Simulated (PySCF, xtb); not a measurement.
1-bromo-1-fluorocyclopropane (C₃H₄BrF), SMILES FC1(Br)CC1.

xtb with GFN2-xTB at its own geometry gives an orbital gap of 4.96 eV and a dipole moment of 3.51 D.

The structure is a stationary point at B3LYP-D3(BJ)/def2-SVP.

**Question.** What does PBE/def2-TZVP run with PySCF give? (The exact figures need the calculation; the answer reports its results.)

**Answer.** gap 5.14 eV (levels -6.49 and -1.35 eV), dipole 2.13 D.
